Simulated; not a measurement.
The numbers below are computed, except where a source is named.
Ionisation ladder of strontium, from Sr I to Sr XXII. Each ion is in the ground configuration listed by NIST, and IE = E(next ion) - E(this ion). Code: a radial shooting solver on a logarithmic mesh with Libxc functionals. Model: scalar-relativistic Kohn-Sham, PBE, spin-polarised, spherical densities, finite nucleus; open shells are filled with parallel spins first (spin-orbit coupling, left out, can overturn this in heavy ions); Fermi nuclear charge, rms radius 4.224 fm.

species       configuration  E (hartree)  IE, Delta-SCF (eV)  -e(HOMO) (eV)     HOMO  <r> HOMO (bohr)  IE, NIST (eV)       kind  error (eV)
Sr I               [Kr] 5s2  -3179.46127               5.699          3.526       5s             4.33          5.695       exp.      +0.004
Sr II              [Kr] 5s1  -3179.25185              11.193          8.677    5s up             3.87         11.030       exp.      +0.162
Sr III                 [Kr]  -3178.84053              42.993         36.517       4p             1.55         42.884       exp.      +0.109
Sr IV     [Ar] 3d10 4s2 4p5  -3177.26058              56.353         49.594  4p down             1.49         56.280  semi-emp.      +0.073
Sr V      [Ar] 3d10 4s2 4p4  -3175.18963              70.136         63.206  4p down             1.45             71  semi-emp.      -0.564
Sr VI     [Ar] 3d10 4s2 4p3  -3172.61219              89.161         81.490    4p up             1.39             88     theory      +1.161
Sr VII    [Ar] 3d10 4s2 4p2  -3169.33560              104.77         96.934    4p up             1.36            104     theory        +0.8
Sr VIII   [Ar] 3d10 4s2 4p1  -3165.48526              120.59         112.69    4p up             1.32          121.2  semi-emp.        -0.6
Sr IX         [Ar] 3d10 4s2  -3161.05383              159.24         150.64       4s             1.20          158.3  semi-emp.        +0.9
Sr X          [Ar] 3d10 4s1  -3155.20191              179.10         170.23    4s up             1.18          177.3       exp.        +1.8
Sr XI             [Ar] 3d10  -3148.62008              324.01         303.57       3d            0.485          324.1       exp.        -0.1
Sr XII             [Ar] 3d9  -3136.71303              366.07         344.84  3d down            0.473            362     theory        +4.1
Sr XIII            [Ar] 3d8  -3123.26003              409.67         387.70  3d down            0.463            408     theory        +1.7
Sr XIV             [Ar] 3d7  -3108.20478              454.71         432.04  3d down            0.452            454     theory        +0.7
Sr XV              [Ar] 3d6  -3091.49457              501.06         477.76  3d down            0.443            499     theory        +2.1
Sr XVI             [Ar] 3d5  -3073.08096              563.19         538.32    3d up            0.430            562     theory        +1.2
Sr XVII            [Ar] 3d4  -3052.38413              614.07         588.50    3d up            0.421            612     theory        +2.1
Sr XVIII           [Ar] 3d3  -3029.81761              666.31         640.08    3d up            0.413            665     theory        +1.3
Sr XIX             [Ar] 3d2  -3005.33123              719.83         692.98    3d up            0.405            722     theory        -2.2
Sr XX              [Ar] 3d1  -2978.87809              774.51         747.11    3d up            0.398            774     theory        +0.5
Sr XXI                 [Ar]  -2950.41549              938.08         913.10       3p            0.432            932  semi-emp.        +6.1
Sr XXII        [Ne] 3s2 3p5  -2915.94173              988.52         963.54  3p down            0.427            982  semi-emp.        +6.4

Reference values: NIST Atomic Spectra Database (exp. = measured, semi-emp. = semi-empirical, theory = theoretical value adopted there). Errors are taken from the NIST values before rounding. The ionisation energy per charge of the ion left behind rises most, in proportion, at Sr III ([Kr]), from 5.596 to 14.331 eV. Against the entries that are not theoretical the mean signed error is +0.3 % and the largest +1.5 %. Open shells are spherical and high-spin; term and fine-structure splittings are not resolved.

Run times: 23 timed runs behind this needed 0.15 to 5.7 s of wall time each (median 0.18 s), on one thread (processor not recorded).
